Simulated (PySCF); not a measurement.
The PySCF input:
```python
from pyscf import gto, scf, dft
from pyscf.hessian import thermo

mol = gto.M(
    atom='''
O    -0.00000000   -0.00000000   -0.55583468
O     0.00000000    0.00000000    0.55583468
''',
    basis='6-31g*',
    charge=1,
    spin=1,
    verbose=3,
)

mf = dft.UKS(mol)
mf.xc = 'pbe0'
mf.kernel()
hess = mf.Hessian().kernel()
freq = thermo.harmonic_analysis(mf.mol, hess)
print('frequencies / cm-1', freq['freq_wavenumber'].round(1))
th = thermo.thermo(mf, freq['freq_au'], 298.15, 101325)
thermo.dump_thermo(mf.mol, th)
```

**Question.** What zero-point energy does PBE0/6-31G*, frequencies give?

**Answer.** 3.1 kcal/mol

This value belongs to the state on which the SCF converged, which isn't shown to be the lowest.
